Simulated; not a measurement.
Reactions of FH₄IOSi₂, SMILES `O[SiH](I)[SiH2]F`.

Calculated with an electronic-structure code (gas phase, PBE0-D4/def2-TZVP geometries, no zero-point term in ΔE). CCSD(T)/CBS adds triple-zeta CCSD(T) − MP2 to the extrapolated MP2 energy (def2 sets, frozen cores). This one scheme is used for every species. Functionals use def2-TZVPP. def2 core potentials past Kr. For I outer-core shells are correlated without core-valence functions, which leaves a few kJ/mol of doubt a bond. Each species was taken in one conformer, which may not be the lowest.

| reaction | r2SCAN-D4 (kJ/mol) | ωB97M-V (kJ/mol) | PBE0-D4 (kJ/mol) | CCSD/CBS(def2) (kJ/mol) | CCSD(T)/CBS(def2) (kJ/mol) |
| --- | --- | --- | --- | --- | --- |
| `O[SiH](I)[SiH2]F` + `N[SiH](F)F` → `O[SiH](F)I` + `N[SiH](F)[SiH2]F` | 13 | 12 | 14 | 16 | 16 |
| `O[SiH](I)[SiH2]F` + `N[Si](F)(Cl)Cl` → `F[SiH2]N[Si](F)(Cl)Cl` + `O[SiH2]I` | -80 | -88 | -71 | -86 | -85 |
| `O[SiH](I)[SiH2]F` + `BO` → `BO[SiH2]F` + `O[SiH2]I` | -108 | -116 | -95 | -118 | -114 |
| `O[SiH](I)[SiH2]F` + `[NH2][AlH2]` → `F[SiH2][NH][AlH2]` + `O[SiH2]I` | -85 | -94 | -76 | -92 | -90 |
| `O[SiH](I)[SiH2]F` + `CBCl` → `CB[SiH](O)I` + `F[SiH2]Cl` | -5 | -6 | -1 | -5 | -5 |
| `O[SiH](I)[SiH2]F` + `N#C[SiH](F)Cl` → `N#C[SiH](Cl)[SiH2]F` + `O[SiH](F)I` | -16 | -15 | -16 | -13 | -13 |
| `O[SiH](I)[SiH2]F` + `CO[SiH2]SC` → `C[SiH](O)I` + `CO[SiH2]S[SiH2]F` | -144 | -149 | -135 | -143 | -143 |
| `O[SiH](I)[SiH2]F` + `F[SiH](Cl)Cl` → `O[SiH](F)[SiH2]F` + `Cl[SiH](Cl)I` | 16 | 14 | 14 | 14 | 14 |
| `O[SiH](I)[SiH2]F` + `CB[SiH](O)Cl` → `O[SiH](Cl)[SiH2]F` + `CB[SiH](O)I` | -10 | -6 | -8 | -4 | -6 |
| `O[SiH](I)[SiH2]F` + `BCBF` → `BCB[SiH2]F` + `O[SiH](F)I` | 10 | 8 | 17 | 6 | 7 |

Largest T1 diagnostic: 0.014, for `BO`.

Wall-clock times of runs on species here (5 to 13 atoms): PBE0-D4/def2-TZVPP single point (26 runs), 0.65 to 14 s each on 2 to 4 threads, plus one NVIDIA H100 GPU for 2 of the runs; PBE0-D4/def2-TZVP vibrational analysis (20 runs), 13 s to 2.9 min each on 2 to 4 threads, plus one NVIDIA H100 GPU for 2 of the runs. They ran on various AMD EPYC, Arm Neoverse and Intel Xeon processors (where recorded). Some hosts and some GPUs were shared, and the program was a development build.
